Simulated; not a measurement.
The rutherfordium ion Rf4+, configuration [Xe] 4f14 5d10 5f14 6s1 6p6 7p1 (not the ground configuration). Method: scalar-relativistic Kohn-Sham, LDA (Slater exchange, Perdew-Wang correlation), spin-polarised, spherical densities, point nucleus; open shells are filled with parallel spins first (spin-orbit coupling, left out, can overturn this in heavy ions); computed with a radial shooting solver on a logarithmic mesh with Libxc functionals.

Normalised radial functions P(r) = r R(r), r in bohr:

r          6p down
0.0005686   0.0017
0.0009043   0.0034
0.00145     0.0070
0.002324    0.0144
0.003726    0.0291
0.005974    0.0566
0.009578    0.1028
0.01535     0.1636
0.02442     0.1998
0.03915     0.1191
0.06277    -0.1305
0.1006     -0.2598
0.1613      0.1429
0.2586      0.3104
0.4146     -0.4292
0.6595     -0.1682
1.057       0.9050
1.695       0.7815
2.717       0.1799
4.357       0.0085
6.984       0.0000

6p down: eigenvalue -78.297 eV, 4 radial nodes at r = 0.0504, 0.143, 0.322, 0.706 bohr, <r> = 1.40 bohr, 90 % of the charge inside 1.99 bohr.

Timing: the calculation behind this took 0.45 s of wall time on one thread (processor not recorded).
